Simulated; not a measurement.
Coupled-cluster diagnostics for GaH2(iPr) (C₃H₉Ga).

Geometry of the singlet (PBE0-D4/def2-SVP):

```xyz
13

Ga    1.4691    0.4438   -1.0850
H     1.8428    1.6407   -2.0417
H     2.4386   -0.8021   -0.9962
C    -0.1998    0.4118   -0.0020
C     0.0968    0.1003    1.4631
C    -1.1739   -0.6059   -0.5979
H    -0.6591    1.4136   -0.0675
H     0.7449    0.8573    1.9345
H     0.5951   -0.8771    1.5792
H    -0.8340    0.0585    2.0578
H    -2.1101   -0.6486   -0.0118
H    -1.4575   -0.3663   -1.6363
H    -0.7530   -1.6260   -0.5961
```

Correlated methods freeze 12 core orbitals; core or outer-core shells of Ga are correlated, in sets that lack core-valence functions.

Q: Estimate the CCSD(T) correlation energy, the shares of MP2 and (T), T1 and the reference's ⟨S²⟩ for: charge 0, singlet, own geometry in def2-TZVP; and the rough time on 4 threads of Arm Neoverse V1 on a shared host.

A: 
| state | basis | correlation (eV) | MP2 share (%) | (T) share (%) | T1 | ⟨S²⟩ (pure) | wall time |
| --- | --- | --- | --- | --- | --- | --- | --- |
| charge 0, singlet, own geometry | def2-TZVP | -22.356 | 90.8 | 3.7 | 0.011 | 0.00 (0.00) | 76 s |
Customary marks for T1 are 0.02 (closed shells), 0.045 (open shells) and about 0.05 (3d metals). T1 stays under 0.02 throughout.
